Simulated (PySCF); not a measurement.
Species: C3H8OSi.
Atom-mapped SMILES: `[CH2:1]=[C:2]([CH3:3])[O:4][SiH3:5]` (hydrogens: H6, H7 on C1; H8, H9, H10 on C3; H11, H12, H13 on Si5)

The same species was optimised twice, with GFN2-xTB and with PBE0-D3(BJ)/def2-SVP (PySCF), and the same property calculations (PySCF, gas phase) were run on both structures.

```json
{"coordinate": "O4–Si5 (Å)", "GFN2-xTB": "1.624", "PBE0-D3(BJ)/def2-SVP": "1.680", "change": "+0.056"}
{"coordinate": "Si5–H12 (Å)", "GFN2-xTB": "1.455", "PBE0-D3(BJ)/def2-SVP": "1.486", "change": "+0.031"}
{"coordinate": "Si5–H13 (Å)", "GFN2-xTB": "1.465", "PBE0-D3(BJ)/def2-SVP": "1.493", "change": "+0.028"}
{"coordinate": "Si5–H11 (Å)", "GFN2-xTB": "1.465", "PBE0-D3(BJ)/def2-SVP": "1.493", "change": "+0.028"}
{"coordinate": "C1–H7 (Å)", "GFN2-xTB": "1.075", "PBE0-D3(BJ)/def2-SVP": "1.093", "change": "+0.018"}
{"coordinate": "C1–H6 (Å)", "GFN2-xTB": "1.073", "PBE0-D3(BJ)/def2-SVP": "1.090", "change": "+0.017"}
{"coordinate": "C1=C2 (Å)", "GFN2-xTB": "1.324", "PBE0-D3(BJ)/def2-SVP": "1.340", "change": "+0.016"}
{"coordinate": "C3–H9 (Å)", "GFN2-xTB": "1.089", "PBE0-D3(BJ)/def2-SVP": "1.102", "change": "+0.013"}
{"coordinate": "C3–H8 (Å)", "GFN2-xTB": "1.089", "PBE0-D3(BJ)/def2-SVP": "1.101", "change": "+0.012"}
{"coordinate": "C3–H10 (Å)", "GFN2-xTB": "1.085", "PBE0-D3(BJ)/def2-SVP": "1.097", "change": "+0.012"}
{"coordinate": "C2–C3 (Å)", "GFN2-xTB": "1.500", "PBE0-D3(BJ)/def2-SVP": "1.492", "change": "-0.008"}
{"coordinate": "C2–O4 (Å)", "GFN2-xTB": "1.353", "PBE0-D3(BJ)/def2-SVP": "1.358", "change": "+0.005"}
{"coordinate": "C2–O4–Si5 (°)", "GFN2-xTB": "134.3", "PBE0-D3(BJ)/def2-SVP": "127.0", "change": "-7.3"}
{"coordinate": "O4–Si5–H12 (°)", "GFN2-xTB": "98.9", "PBE0-D3(BJ)/def2-SVP": "105.1", "change": "+6.2"}
{"coordinate": "H11–Si5–H12 (°)", "GFN2-xTB": "113.2", "PBE0-D3(BJ)/def2-SVP": "110.5", "change": "-2.7"}
{"coordinate": "H12–Si5–H13 (°)", "GFN2-xTB": "113.1", "PBE0-D3(BJ)/def2-SVP": "110.6", "change": "-2.5"}
{"coordinate": "C2–C1–H6 (°)", "GFN2-xTB": "121.2", "PBE0-D3(BJ)/def2-SVP": "120.2", "change": "-1.0"}
{"coordinate": "C2–C1–H7 (°)", "GFN2-xTB": "121.5", "PBE0-D3(BJ)/def2-SVP": "122.3", "change": "+0.8"}
{"coordinate": "C2–C3–H10 (°)", "GFN2-xTB": "110.8", "PBE0-D3(BJ)/def2-SVP": "111.7", "change": "+0.9"}
{"coordinate": "H8–C3–H9 (°)", "GFN2-xTB": "107.7", "PBE0-D3(BJ)/def2-SVP": "106.9", "change": "-0.8"}
{"coordinate": "C1–C2–O4–Si5 (°)", "GFN2-xTB": "-1", "PBE0-D3(BJ)/def2-SVP": "-2", "change": "-1"}
```

Rotational constants: A = 8761, B = 2408, C = 1953 MHz (GFN2-xTB) against A = 8659, B = 2422, C = 1960 MHz (PBE0-D3(BJ)/def2-SVP). Point groups within 0.08 Å: Cs and Cs. Atoms that the bonding makes alike are paired by their places after alignment.

On the GFN2-xTB structure: lowest singlet, TDDFT (eV) 6.26 [CAM-B3LYP/def2-SVPD]; lowest triplet, Tamm–Dancoff (eV) 4.45 [CAM-B3LYP/def2-SVPD]; isotropic polarisability (au) 66.6 [CAM-B3LYP/def2-SVPD]; HOMO (eV) -8.19 [CAM-B3LYP/def2-SVPD]; LUMO (eV) 1.09 [CAM-B3LYP/def2-SVPD]; dipole (D) 0.19 [CAM-B3LYP/def2-SVPD].

Problem. What do these properties become on the PBE0-D3(BJ)/def2-SVP structure?

Solution. 
```
                                    property                level  on GFN2-xTB  on PBE0-D3(BJ)/def2-SVP  change
                  lowest singlet, TDDFT (eV)  CAM-B3LYP/def2-SVPD         6.26                     6.20   -0.06
           lowest triplet, Tamm–Dancoff (eV)  CAM-B3LYP/def2-SVPD         4.45                     4.32   -0.13
               isotropic polarisability (au)  CAM-B3LYP/def2-SVPD         66.6                     68.4    +1.8
                                   HOMO (eV)  CAM-B3LYP/def2-SVPD        -8.19                    -8.12   +0.07
                                   LUMO (eV)  CAM-B3LYP/def2-SVPD         1.09                     1.08   -0.01
                                  dipole (D)  CAM-B3LYP/def2-SVPD         0.19                     0.16   -0.03
energy, GFN2-xTB geometry as zero (kcal/mol)  CAM-B3LYP/def2-SVPD          0.0                     -2.9    -2.9
```

The heavy atoms differ by 0.058 Å rms after alignment. Among all bonds O4–Si5 changes most (+0.056 Å). Changes are differences of the printed values. Neither structure is proved a minimum here.

Conformer computed: `[CH2:1]=[C:2]([CH3:3])[O:4][SiH3:5]`: C1–C2–O4–Si5 -2°.

Wall-clock times with 13 atoms in the input: PBE0-D3(BJ)/def2-SVP geometry optimisation, 40 s; TDDFT CAM-B3LYP/def2-SVPD (2 runs), 43 to 60 s each. They ran on one thread of Arm Neoverse V1 or Intel Xeon at 2.5 GHz. This isn't a like-for-like benchmark. The hosts were shared with other jobs.
